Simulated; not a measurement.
Molecule: CSi$_{2}$, charge 1, multiplicity 2. SMILES of the parent species: [Si]=C=[Si]
Coordinates optimised at B3LYP-D3(BJ)/def2-TZVP:
```xyz
3

Si     0.0000     0.0000    -1.7618
C      0.0000     0.0000     0.0000
Si     0.0000     0.0000     1.7618
```
Charge +1, spin multiplicity 2.

Parts of the frozen-core correlation energy in cc-pV(T+d)Z (hartree). Frozen orbitals: 11; correlated occupied orbitals by spin: 6 and 5; virtual: 91 and 92.

```tsv
term	value
reference (HF)	-615.37962
MP2 opposite-spin	(withheld)
MP2 same-spin	-0.05739
CCSD correlation	(withheld)
(T)	(withheld)
T1 diagnostic	0.019
largest doubles amplitude	0.060
<S^2> of the reference	0.762
```

### Question
Some entries are withheld; supply them.

### Answer

- MP2 opposite-spin, value: -0.21355
- CCSD correlation, value: -0.30598
- (T), value: -0.01742
